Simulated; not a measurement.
The numbers below are computed, except where a source is named.
Valence configurations of Db (all share [Rn]). Code: a radial shooting solver on a logarithmic mesh with Libxc functionals. Model: scalar-relativistic Kohn-Sham, BLYP, spin-unpolarised, spherical densities, point nucleus. Energies are relative to 5f14 6d3 7s2; eigenvalues in eV.

valence               E (eV)    e(5f)   e(6d)   e(7p)    e(7s)
5f14 6d3 7s2           0.000  -23.136  -2.783       -   -6.299
5f14 6d2 7s2 7p1       2.285  -26.221  -4.934  -1.984   -7.950
5f14 6d3 7s1 7p1       5.430  -25.015  -4.314  -1.899   -7.593
5f14 6d1 7s2 7p2       5.954  -29.506  -7.143  -2.747   -9.519
5f13.5 6d3 7s2 7p0.5  11.964  -27.331  -4.338  -1.598   -7.335
5f13.5 6d3 7s1.5 7p1  14.899  -28.283  -5.117  -1.965   -7.971
5f13.5 6d3 7s1 7p1.5  17.964  -29.189  -5.847  -2.297   -8.555
5f13 6d3.5 7s2 7p0.5  24.050  -30.019  -4.819  -1.614   -7.515
5f13 6d3 7s2 7p1      25.840  -31.681  -5.999  -2.042   -8.374
5f12 6d3 7s2 7p2      59.605  -40.694  -9.513  -2.899  -10.418

NIST lists [Rn] 5f14 6d3 7s2 as the ground configuration; this level of theory agrees among the configurations tried. The energies are those of spherical spin-averaged densities, not of single terms.

Run times: 10 timed runs behind this took 0.28 to 0.3 s of wall time each (median 0.3 s), on one thread (processor not recorded).
